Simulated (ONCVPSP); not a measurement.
**BLYP ONCV dataset for Be (Z = 4), scalar-relativistic all-electron reference.**

```json
{"Element": "Be (Z = 4)", "Generator": "ONCVPSP 4.0.1", "Type": "optimised norm-conserving Vanderbilt (ONCV)", "Functional": "BLYP", "Relativity": "scalar-relativistic", "Frozen core": "[He]", "Valence charge": "2", "Reference configuration": "2s1.5 (charge +0.5)", "Partial waves": "2s: rc 1.25 bohr, ncon 4, nbas 8, qcut 5 1/bohr, 3 projectors, debl 3.7 Ha; p scattering state at 0.08 Ha: rc 1.00 bohr, ncon 4, nbas 9, qcut 6.6 1/bohr, 2 projectors, debl 0.9 Ha; d scattering state at 0.36 Ha: rc 1.10 bohr, ncon 4, nbas 8, qcut 10.3 1/bohr, 1 projector", "Local potential": "polynomial inside 1.00 bohr (lpopt 5, dvloc0 6 Ha)", "Core correction": "Teter function, fcfact 2, rcfact 1.25"}
```

**Question.** Is a potential produced?

**Answer.** No. ONCVPSP 4.0.1 stopped with "ERROR pspot: first pseudo wave function has node, program will stop": the optimised pseudo-wave of the first projector has a node, so the radial equation cannot be inverted for a potential. It happened in the s channel.

The ONCVPSP run behind this lasted 0.38 s of wall time on one thread (processor not recorded).
